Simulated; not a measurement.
InMe2(TeMe) (C₃H₉InTe), 14 atoms. Hardware: 2 threads of AMD EPYC 7R13 on a shared host.

In the def2 sets In, Te take a core potential; there is no spin–orbit coupling. Correlated methods freeze 11 core orbitals; core or outer-core shells of In, Te are correlated, in sets that lack core-valence functions.

**Question.** How many basis functions does each of these runs have, and roughly what does it cost? B3LYP-D4/def2-TZVP, charge 1 doublet at the geometry of the charge 0 singlet, energy, from earlier orbitals; r2SCAN0-D4/def2-TZVP, charge 0 singlet, energy, from earlier orbitals; PBE-D4/def2-TZVP, charge 1 doublet at the geometry of the charge 0 singlet, energy, from earlier orbitals; PBE0-D4/def2-SVP, charge 0 singlet, energy, from earlier orbitals; PBE0-D4/def2-TZVP, charge 1 doublet at the geometry of the charge 0 singlet, energy; B3LYP-D4/def2-TZVP, charge 0 singlet, energy, from earlier orbitals; PBE-D4/def2-TZVP, charge 0 triplet at the geometry of the charge 0 singlet, energy, from earlier orbitals; PBE-D4/def2-TZVP, charge 0 singlet, energy and forces, from earlier orbitals; r2SCAN-D4/def2-TZVP, charge 0 singlet, energy, from earlier orbitals; PBE0-D4/def2-TZVP, charge 0 triplet at the geometry of the charge 0 singlet, energy; r2SCAN-D4/def2-TZVP, charge 0 triplet at the geometry of the charge 0 singlet, energy, from earlier orbitals; RPA@PBE/def2-TZVP, charge 0 singlet, energy, from earlier orbitals.

**Answer.** Other jobs shared the machine, so times can vary by a factor of up to 3. A dash marks memory too small to be measured apart from the calling script's.

```tsv
run	functions	fitting or Cholesky vectors	wall time	peak host memory (GiB)
PBE0-D4/def2-SVP, charge 0 singlet, energy, from earlier orbitals	139	1584	4 s	–
PBE-D4/def2-TZVP, charge 0 singlet, energy and forces, from earlier orbitals	247	1710	5.5 s	–
B3LYP-D4/def2-TZVP, charge 0 singlet, energy, from earlier orbitals	247	1824	7.5 s	0.84
r2SCAN-D4/def2-TZVP, charge 0 singlet, energy, from earlier orbitals	247	1710	8 s	–
r2SCAN0-D4/def2-TZVP, charge 0 singlet, energy, from earlier orbitals	247	1855	11 s	0.89
PBE-D4/def2-TZVP, charge 1 doublet at the geometry of the charge 0 singlet, energy, from earlier orbitals	247	1710	11 s	–
PBE-D4/def2-TZVP, charge 0 triplet at the geometry of the charge 0 singlet, energy, from earlier orbitals	247	1710	11 s	–
RPA@PBE/def2-TZVP, charge 0 singlet, energy, from earlier orbitals	247	2010	15 s	0.85
PBE0-D4/def2-TZVP, charge 1 doublet at the geometry of the charge 0 singlet, energy	247	1855	17 s	1.1
B3LYP-D4/def2-TZVP, charge 1 doublet at the geometry of the charge 0 singlet, energy, from earlier orbitals	247	1824	20 s	1.1
r2SCAN-D4/def2-TZVP, charge 0 triplet at the geometry of the charge 0 singlet, energy, from earlier orbitals	247	1710	21 s	–
PBE0-D4/def2-TZVP, charge 0 triplet at the geometry of the charge 0 singlet, energy	247	1855	29 s	1.1
```
